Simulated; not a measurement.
The gradient vanishes at this geometry of [HfF3]+.

```xyz
4

Hf     0.0000    -0.3450     0.0000
F     -0.8694     0.2936     1.5059
F     -0.8694     0.2936    -1.5059
F      1.7388     0.2937     0.0000
```
Charge +1, spin multiplicity 1.

Q: A frequency calculation with B3LYP (VWN5)-D3(BJ)/def2-TZVP with def2 ECPs, restricted as run follows. What does it show?

A: Minimum. Modes (cm⁻¹): 133, 181, 181, 718, 718, 742. The finite-difference Hessian keeps the D3 coordination weights fixed. Spin–orbit coupling is left out, which matters for heavy atoms.
